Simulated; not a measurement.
Ds, configuration [Rn] 5f13.5 6d10 7p0.5 (fractional occupations, a model configuration). Method: Dirac Kohn-Sham, PBEsol, spin-unpolarised, spherical densities, finite nucleus; open shells fill j = l - 1/2 first; Fermi nuclear charge, rms radius 6.05 fm (estimated from 0.836 A^(1/3) + 0.57 fm); computed with a radial shooting solver on a logarithmic mesh with Libxc functionals.

Unscreened Slater integrals over Kohn-Sham orbitals (eV). Large and small components are both included. Empty in this configuration: 7p3/2.

| integral | value |
|---|---|
| F0(7p1/2,7p1/2) | 6.8836 |
| F0(7p1/2,6d5/2) | 8.3648 |
| G3(7p1/2,6d5/2) | 1.8836 |
| F0(7p1/2,6d3/2) | 8.5136 |
| G1(7p1/2,6d3/2) | 2.3225 |
| F0(7p1/2,6p3/2) | 8.8603 |
| G2(7p1/2,6p3/2) | 0.54569 |
| F0(7p1/2,7p3/2) | 5.3134 |
| G2(7p1/2,7p3/2) | 2.2076 |
| F0(6d5/2,6d5/2) | 12.426 |
| F2(6d5/2,6d5/2) | 6.3958 |
| F4(6d5/2,6d5/2) | 4.2079 |
| F0(6d5/2,6d3/2) | 12.996 |
| F2(6d5/2,6d3/2) | 6.6942 |
| G2(6d5/2,6d3/2) | 6.6536 |
| G4(6d5/2,6d3/2) | 4.3952 |
| F0(6d5/2,6p3/2) | 14.679 |
| F2(6d5/2,6p3/2) | 6.9710 |
| G1(6d5/2,6p3/2) | 7.8484 |
| G3(6d5/2,6p3/2) | 4.8948 |
| F0(6d5/2,7p3/2) | 5.8597 |
| F2(6d5/2,7p3/2) | 1.5857 |
| G1(6d5/2,7p3/2) | 0.85092 |
| G3(6d5/2,7p3/2) | 0.60307 |
| F0(6d3/2,6d3/2) | 13.651 |
| F2(6d3/2,6d3/2) | 7.1076 |
| F0(6d3/2,6p3/2) | 15.652 |
| F2(6d3/2,6p3/2) | 7.8004 |
| G1(6d3/2,6p3/2) | 9.2888 |
| G3(6d3/2,6p3/2) | 5.7890 |
| F0(6d3/2,7p3/2) | 5.9077 |
| F2(6d3/2,7p3/2) | 1.4267 |
| G1(6d3/2,7p3/2) | 0.59455 |
| G3(6d3/2,7p3/2) | 0.45135 |
| F0(6p3/2,6p3/2) | 18.969 |
| F2(6p3/2,6p3/2) | 10.367 |
| F0(6p3/2,7p3/2) | 6.0188 |
| F2(6p3/2,7p3/2) | 0.92027 |
| G0(6p3/2,7p3/2) | 0.11969 |
| G2(6p3/2,7p3/2) | 0.16234 |
| F0(7p3/2,7p3/2) | 4.4917 |
| F2(7p3/2,7p3/2) | 2.2473 |

Cost: the run behind this took 0.21 s of wall time on one thread (processor not recorded).
